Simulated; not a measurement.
Problem. Name a neutral molecule of C, Ga, O and H with HOMO–LUMO gap (B3LYP/def2-TZVPP) between 6.50 and 6.80 eV and HOMO–LUMO gap (PBE0/def2-TZVPP) between 6.95 and 7.25 eV (PBE0-D4/def2-TZVP geometry).

Solution. `C[O][GaH][O]C` (6.55 eV, 7.08 eV); `C[O][GaH][OH]` (6.72 eV, 7.24 eV); `C[O][Ga]([OH])[OH]` (6.56 eV, 7.17 eV); `C[O][Ga]([O]C)[O]C` (6.58 eV, 7.17 eV). Other molecules can fit too; these were computed, each in one conformer that needn't be the lowest.

B3LYP here is the variant with VWN-RPA as its local correlation; programs differ in this.

Wall-clock times of runs on species here: PBE0-D4/def2-TZVP vibrational analysis (3 runs), 2.2 to 3.3 min each. They ran on 2 to 4 threads of AMD EPYC 7R13 or Arm Neoverse V2, plus one NVIDIA H100 GPU for 2 of the runs. Shared hosts and GPUs; development build.
